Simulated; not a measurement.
All-electron atom: Bh in [Rn] 5f14 6d5 7s2. All-electron calculation, non-relativistic Kohn-Sham, PBE, spin-polarised, spherical densities, point nucleus; open shells are filled with parallel spins first (spin-orbit coupling, left out, can overturn this in heavy ions); relativity is left out, which matters for an element this heavy. Program: a radial shooting solver on a logarithmic mesh with Libxc functionals.

Unscreened Slater integrals over Kohn-Sham orbitals (cm^-1). They are taken over the spin-up orbitals.

F0(7s,7s): 54642
F0(7s,6d): 65489
G2(7s,6d): 13531
F0(7s,6p): 68456
G1(7s,6p): 4084.4
F0(7s,5f): 71333
G3(7s,5f): 1986.7
F0(6d,6d): 98714
F2(6d,6d): 51928
F4(6d,6d): 34467
F0(6d,6p): 113010
F2(6d,6p): 56542
G1(6d,6p): 67004
G3(6d,6p): 41817
F0(6d,5f): 125380
F2(6d,5f): 34422
F4(6d,5f): 16572
G1(6d,5f): 11390
G3(6d,5f): 10178
G5(6d,5f): 8174.6
F0(6p,6p): 137120
F2(6p,6p): 75349
F0(6p,5f): 164090
F2(6p,5f): 60444
G2(6p,5f): 25469
G4(6p,5f): 20747
F0(5f,5f): 251050
F2(5f,5f): 127620
F4(5f,5f): 84819
F6(5f,5f): 62918

Derived for the open shells (J is the average intra-shell exchange parameter used in DFT+U). 6d: Racah B = F2/49 - 5 F4/441 = 669.0 cm^-1, C = 35 F4/441 = 2736 cm^-1, C/B = 4.09, F4/F2 = 0.664, J = (F2 + F4)/14 = 6171 cm^-1.

Cost: the run behind this took 0.39 s of wall time on one thread (processor not recorded).
